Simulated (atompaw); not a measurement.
# Plane-wave convergence, PAW (atompaw) potential for Rb

```json
{
 "Element": "Rb",
 "Generator": "atompaw 4.2.0.5",
 "Type": "PAW",
 "Functional": "PBE",
 "Relativity": "scalar-relativistic",
 "Frozen core": "[Ar] 3d10",
 "Valence charge": "9",
 "Reference configuration": "4s2 4p6 5s1 5p0",
 "Partial waves": "4s (bound); 5s (bound); 4p (bound); 5p (bound, empty); 4d channel at -0.1 Ry; 4d channel at 0.75 Ry",
 "Local potential": "bessel scheme, radius 2.95 bohr",
 "Core correction": "smooth core density matched at 1.65 bohr",
 "Augmentation charge": "sinc compensation charge, radius 2.85 bohr; PAW radius 3.00 bohr; waves and projectors: bloechl"
}
```

The pseudo-atom Hamiltonian at the reference potential is diagonalised in spherical Bessel functions j_l(qr) that vanish at 20 bohr, with q² up to the cutoff. All-electron valence levels (Ry): 4s -2.3441, 5s -0.1640, 4p -1.1733, 5p -0.0550.

How do the lowest levels (Ry) of each channel move with the cutoff, and are there ghosts?

```json
{"cutoff (Ry)": "8", "s #1": "-2.3272", "s #2": "-0.1628", "s #3": "0.0084", "p #1": "-1.1262", "p #2": "-0.0512", "p #3": "0.0565", "d #1": "0.0041", "f #1": "0.0811", "Σ f·Δε (mRy)": "317.9"}
{"cutoff (Ry)": "10", "s #1": "-2.3389", "s #2": "-0.1637", "s #3": "0.0082", "p #1": "-1.1537", "p #2": "-0.0530", "p #3": "0.0551", "d #1": "0.0037", "f #1": "0.0811", "Σ f·Δε (mRy)": "128.8"}
{"cutoff (Ry)": "12", "s #1": "-2.3427", "s #2": "-0.1639", "s #3": "0.0081", "p #1": "-1.1662", "p #2": "-0.0539", "p #3": "0.0544", "d #1": "0.0036", "f #1": "0.0811", "Σ f·Δε (mRy)": "45.7"}
{"cutoff (Ry)": "15", "s #1": "-2.3438", "s #2": "-0.1640", "s #3": "0.0081", "p #1": "-1.1721", "p #2": "-0.0545", "p #3": "0.0539", "d #1": "0.0035", "f #1": "0.0811", "Σ f·Δε (mRy)": "8.2"}
{"cutoff (Ry)": "18", "s #1": "-2.3441", "s #2": "-0.1640", "s #3": "0.0081", "p #1": "-1.1730", "p #2": "-0.0545", "p #3": "0.0539", "d #1": "0.0035", "f #1": "0.0811", "Σ f·Δε (mRy)": "2.2"}
{"cutoff (Ry)": "21", "s #1": "-2.3441", "s #2": "-0.1640", "s #3": "0.0081", "p #1": "-1.1733", "p #2": "-0.0546", "p #3": "0.0539", "d #1": "0.0035", "f #1": "0.0811", "Σ f·Δε (mRy)": "0.6"}
{"cutoff (Ry)": "25", "s #1": "-2.3441", "s #2": "-0.1640", "s #3": "0.0081", "p #1": "-1.1733", "p #2": "-0.0546", "p #3": "0.0539", "d #1": "0.0035", "f #1": "0.0811", "Σ f·Δε (mRy)": "0.1"}
{"cutoff (Ry)": "30", "s #1": "-2.3441", "s #2": "-0.1640", "s #3": "0.0081", "p #1": "-1.1733", "p #2": "-0.0546", "p #3": "0.0539", "d #1": "0.0035", "f #1": "0.0811", "Σ f·Δε (mRy)": "0.0"}
{"cutoff (Ry)": "400", "s #1": "-2.3441", "s #2": "-0.1640", "s #3": "0.0081", "p #1": "-1.1733", "p #2": "-0.0546", "p #3": "0.0539", "d #1": "0.0035", "f #1": "0.0811", "Σ f·Δε (mRy)": "0.0"}
```

Result: no extra level below or beside the all-electron valence levels (s, p, d, f tested); 10 mRy is reached at 15 Ry and 1 mRy at 21 Ry.

Time and hardware: the atompaw run behind this needed 4.4 s on one thread (processor not recorded).
